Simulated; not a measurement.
Reactions of ClH6SbSi2, SMILES `[SiH3][Sb]([SiH3])[Cl]`.

Computed with an electronic-structure code on PBE0-D4/def2-TZVP structures; ΔE is electronic, products minus reactants. CBS: MP2 limit from def2 TZ/QZ plus the TZ coupled-cluster correction, frozen cores. This one scheme is used for every species. def2 core potentials past Kr. For Sb outer-core shells are correlated without core-valence functions, which leaves a few kJ/mol of doubt a bond. Each species was taken in one conformer, which may not be the lowest.

```tsv
reaction	CCSD/CBS(def2) (kJ/mol)
`[SiH3][Sb]([SiH3])[Cl]` + `C[NH][AlH][OH]` → `C[NH][AlH][O][SiH3]` + `[SiH3][SbH][Cl]`	-75
`[SiH3][Sb]([SiH3])[Cl]` + `FC1=C[SiH2]O1` → `[SiH3]C1=C[SiH2]O1` + `[F][Sb]([SiH3])[Cl]`	-53
`[SiH3][Sb]([SiH3])[Cl]` + `NBCN` → `[SiH3][SbH][Cl]` + `NBC(N)[SiH3]`	42
`[SiH3][Sb]([SiH3])[Cl]` + `[OH][Al]([O][SiH3])[O][SiH3]` → `[SiH3][O][Al]([O][SiH3])[O][SiH3]` + `[SiH3][SbH][Cl]`	-70
`[SiH3][Sb]([SiH3])[Cl]` + `[OH][AlH][Cl]` → `[OH][Al]([SiH3])[Cl]` + `[SiH3][SbH][Cl]`	32
`[SiH3][Sb]([SiH3])[Cl]` + `C1NCS1` → `[SiH3]N1CSC1` + `[SiH3][SbH][Cl]`	-4
`[SiH3][Sb]([SiH3])[Cl]` + `N=C(O)[SiH3]` → `N=C([SiH3])O[SiH3]` + `[SiH3][SbH][Cl]`	-42
```

Problem. Give the CCSD(T)/CBS values in the same order. (Best estimate.)

Solution. The calculation gave: -70, -53, 42, -64, 34, -1, -39 kJ/mol.

Largest T1 diagnostic: 0.014, for `N=C(O)[SiH3]`.

Wall-clock times of runs on species here: PBE0-D4/def2-TZVP vibrational analysis (13 runs), 18 s to 3.7 min each. They ran on 2 to 8 threads of various AMD EPYC, Arm Neoverse and Intel Xeon processors (where recorded), plus one NVIDIA H100 GPU for one of the runs. Some shared hosts and GPUs; development build.
